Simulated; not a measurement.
Computed with an electronic-structure code on PBE0-D4/def2-TZVP structures; ΔE is electronic, products minus reactants. CCSD(T)/CBS adds triple-zeta CCSD(T) − MP2 to the extrapolated MP2 energy (def2 sets, frozen cores). This one scheme is used for every species. Functionals use def2-TZVPP. HSE06 is defined as in plane-wave codes. One conformer a species, not always the lowest.

Reaction (substitution at a C–B bond): `C=[C]([AlH2])BO` + NH₃ → `C=[C](N)[AlH2]` + `BO`

Is it downhill or uphill in electronic energy at CCSD(T)/CBS, and by how much? (Best estimate.)

The calculation gave: Uphill: ΔE = +65.8 kJ/mol.

What do these levels give: PBE-D4, r2SCAN0-D4, CAM-B3LYP-D4, ωB97X-V, B2PLYP, PBE0, HSE06, CCSD(T)/def2-SVP, SCS-MP2/def2-TZVPP, CCSD/def2-TZVPP, HF/def2-QZVPP, HF/CBS(def2)? (Estimate.)

The calculation gave: PBE-D4 50.9, r2SCAN0-D4 57.7, CAM-B3LYP-D4 53.3, ωB97X-V 55.8, B2PLYP 57.4, PBE0 53.8, HSE06 53.8, CCSD(T)/def2-SVP 55.8, SCS-MP2/def2-TZVPP 63.6, CCSD/def2-TZVPP 65.2, HF/def2-QZVPP 59.6, HF/CBS(def2) 59.5 kJ/mol.

Largest T1 diagnostic among the species: 0.014.

From BLYP to BHLYP (50 % exact exchange), in def2-TZVPP and without D4, ΔE moves by +7.1 kJ/mol. In def2-TZVPP, CCSD(T) changes the Hartree–Fock value by +5.5 kJ/mol (the triples alone add +0.0 kJ/mol) and MP2 changes it by +5.7 kJ/mol.

Wall-clock times of runs on species here (4 to 11 atoms): PBE0-D4/def2-TZVPP single point (4 runs), 0.46 to 3.4 s each; PBE0-D4/def2-TZVP vibrational analysis (4 runs), 7.5 s to 2.6 min each. They ran on 2 to 4 threads of AMD EPYC 7R13 or Arm Neoverse V1 (where recorded). Some hosts were shared, and the program was a development build.
